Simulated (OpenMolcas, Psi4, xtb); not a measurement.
## CH6AlNO (SMILES [CH3][Al]([NH2])[OH]): methods side by side

CH6AlNO has 10 atoms, charge 0, and is taken as a singlet. SMILES: `[CH3][Al]([NH2])[OH]`. The shape is that of a PBE0-D4/def2-TZVP optimisation. This is one conformer, not always the lowest.

| atom | x (Å) | y (Å) | z (Å) |
| --- | --- | --- | --- |
| C | -1.2563 | 1.0594 | -0.0799 |
| Al | 0.3601 | -0.0118 | -0.1539 |
| N | 0.4975 | -1.5534 | 0.7068 |
| O | 1.6658 | 0.5715 | -1.0744 |
| H | -1.6278 | 1.2769 | -1.0853 |
| H | -1.0647 | 2.0236 | 0.3999 |
| H | -2.0580 | 0.5656 | 0.4747 |
| H | -0.2398 | -1.9508 | 1.2658 |
| H | 1.3013 | -2.1590 | 0.7195 |
| H | 2.5049 | 0.1267 | -1.1701 |

Each level gives the dipole moment (D). The values are calculated.

```csv
level,kind,program,value (D),CPU time
GFN0-xTB,semi-empirical,xtb,1.67,—
HF/6-31G* (spherical functions),Hartree–Fock,OpenMolcas,2.17,—
SVWN5/6-31G* (spherical functions),LDA,OpenMolcas,2.09,—
revPBE/6-31G* (spherical functions),GGA,OpenMolcas,2.00,—
r2SCAN/6-31G* (spherical functions),meta-GGA,OpenMolcas,2.09,—
PBE0/6-31G* (spherical functions),global hybrid,OpenMolcas,2.06,—
B3LYP/6-31G* (Cartesian functions),global hybrid,OpenMolcas,2.06,—
CAM-B3LYP/6-31G* (spherical functions),range-separated hybrid,Psi4,2.08,13 s
```

The values span 1.67 to 2.17 D. Magnitudes only. Times are those of the runs behind each value, whatever else they computed, on shared processors of several kinds: orders of magnitude only.

Hardware for the timed runs behind this: one thread of Intel Xeon 6975P-C (Granite Rapids) or Intel Xeon Platinum 8259CL (Skylake/Cascade Lake). The hosts were shared with other jobs.
